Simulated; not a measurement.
All-electron atom: V3+ in [Ar] 3d2.

All-electron calculation, scalar-relativistic Kohn-Sham, TASK exchange with Perdew-Wang LDA correlation, spin-polarised, spherical densities, finite nucleus; open shells are filled with parallel spins first; meta-GGA in the generalised Kohn-Sham scheme; Fermi nuclear charge, rms radius 3.6002 fm. Program: a radial shooting solver on a logarithmic mesh with Libxc functionals.

Energy parts (eV):
| part | energy |
|---|---|
| total | -25769.953 |
| kinetic | 25998.806 |
| electron-nucleus | -60656.943 |
| Hartree | 10089.303 |
| exchange-correlation | -1201.119 |

Orbitals (lengths in bohr, moments of r in powers of bohr; r(max) is where P^2 peaks; r(90%) holds 90 % of the orbital's charge):
| orbital | occ. | eigenvalue (eV) | <r^4> | r(max) | r(90%) | <r^2> |
|---|---|---|---|---|---|---|
| 1s down | 1 | -5422.038 | 0.00009173 | 0.04351 | 0.119 | 0.005963 |
| 1s up | 1 | -5421.994 | 0.00009174 | 0.04351 | 0.119 | 0.005963 |
| 2s up | 1 | -647.4471 | 0.02238 | 0.2557 | 0.479 | 0.1126 |
| 2s down | 1 | -646.0406 | 0.02217 | 0.2555 | 0.478 | 0.1121 |
| 2p up | 3 | -545.9461 | 0.01777 | 0.2081 | 0.451 | 0.09276 |
| 2p down | 3 | -544.9336 | 0.01755 | 0.2079 | 0.449 | 0.09225 |
| 3s up | 1 | -108.4997 | 1.659 | 0.8185 | 1.41 | 1.020 |
| 3s down | 1 | -105.0120 | 1.675 | 0.8194 | 1.41 | 1.024 |
| 3p up | 3 | -80.7033 | 2.241 | 0.8413 | 1.52 | 1.154 |
| 3p down | 3 | -77.2850 | 2.266 | 0.8432 | 1.52 | 1.159 |
| 3d up | 2 | -37.4625 | 5.355 | 0.8548 | 1.87 | 1.604 |

The highest occupied level is 3d up at -37.462 eV. The spin density at the nucleus is -0.735 e/bohr^3 (1s 0.051, 2s -1.540, 3s 0.755). Summed over all electrons, <r^2> = 12.98 bohr^2, which gives a Langevin (diamagnetic) susceptibility term of -10.3 x 10^-6 cm^3/mol. Spin moment in Bohr magnetons: 2. The electron density at the nucleus is 9933 e/bohr^3 (large components only). The density falls to 0.001 e/bohr^3 at r = 2.73 bohr. For comparison, the ionisation energy in NIST's Atomic Spectra Database is 46.709 eV (measured). In exact Kohn-Sham theory the highest level is minus the ionisation energy, but local and semilocal functionals leave it too shallow, through self-interaction and a potential that decays too fast; potentials with the right tail come closer.

Empty levels of this run are not shown, since the potential may be unsettled where no density lies.

The run behind this took 0.15 s on one thread (processor not recorded).
